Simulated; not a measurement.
```yaml
crystal:
  periodic: [false, false, false]
  atoms:
    - {symbol: C, position_ang: [-0.716568, -2.472918, -0.429911]}
    - {symbol: S, position_ang: [0.151404, -1.090952, -1.237312]}
    - {symbol: C, position_ang: [-1.175313, 0.160605, -0.800340]}
    - {symbol: C, position_ang: [-1.497202, 0.536387, 0.509006]}
    - {symbol: C, position_ang: [-2.530865, 1.450416, 0.723448]}
    - {symbol: C, position_ang: [-3.234260, 1.986253, -0.362823]}
    - {symbol: C, position_ang: [-2.902845, 1.610809, -1.666390]}
    - {symbol: C, position_ang: [-1.866869, 0.694897, -1.888911]}
    - {symbol: C, position_ang: [1.371635, -0.485924, -0.052756]}
    - {symbol: C, position_ang: [1.701784, 0.869524, -0.126461]}
    - {symbol: C, position_ang: [2.663003, 1.380177, 0.751564]}
    - {symbol: C, position_ang: [3.264526, 0.544769, 1.695770]}
    - {symbol: C, position_ang: [2.921739, -0.810878, 1.751244]}
    - {symbol: C, position_ang: [1.983712, -1.342900, 0.863822]}
    - {symbol: H, position_ang: [-0.799328, -2.272394, 0.646750]}
    - {symbol: H, position_ang: [-0.115235, -3.360402, -0.666427]}
    - {symbol: H, position_ang: [-1.713874, -2.503194, -0.890680]}
    - {symbol: H, position_ang: [-0.935510, 0.131679, 1.356902]}
    - {symbol: H, position_ang: [-2.787608, 1.749563, 1.744010]}
    - {symbol: H, position_ang: [-4.040779, 2.704161, -0.188833]}
    - {symbol: H, position_ang: [-3.447232, 2.033047, -2.515982]}
    - {symbol: H, position_ang: [-1.596382, 0.397407, -2.907643]}
    - {symbol: H, position_ang: [1.214094, 1.524922, -0.853363]}
    - {symbol: H, position_ang: [2.936785, 2.437224, 0.692991]}
    - {symbol: H, position_ang: [4.012074, 0.947678, 2.384795]}
    - {symbol: H, position_ang: [3.405923, -1.471619, 2.475782]}
    - {symbol: H, position_ang: [1.777601, -2.414229, 0.832363]}
    - {symbol: Cl, position_ang: [1.955583, -2.934099, -1.840605]}
basis:
  gaussian: {orbitals: def2-TZVP}
magnetization: {spin_polarized: true, initial_magnetization: 2}
hamiltonian: {xc: pbe0, dispersion: d4}
scf: {omitted_lower_state_checks: [starts]}
output: {orbitals: {seedname: orbitals}}
```

```sh
$ dft run in.yaml --threads 4 --pin off --events-out ev --progress --plain --max-ram 6963MiB
```

**Question.** Does this run fit into the memory that it is given?

**Answer.** No. It has 555 basis functions, and the program plans for 10 GiB where 7 GiB are given.

Timing: the PBE0-D4/def2-TZVP single point behind this (28 atoms in its input) lasted 14 s of wall time on 4 threads of Arm Neoverse V2. The host was shared, so the time is rough. The program was a development build.
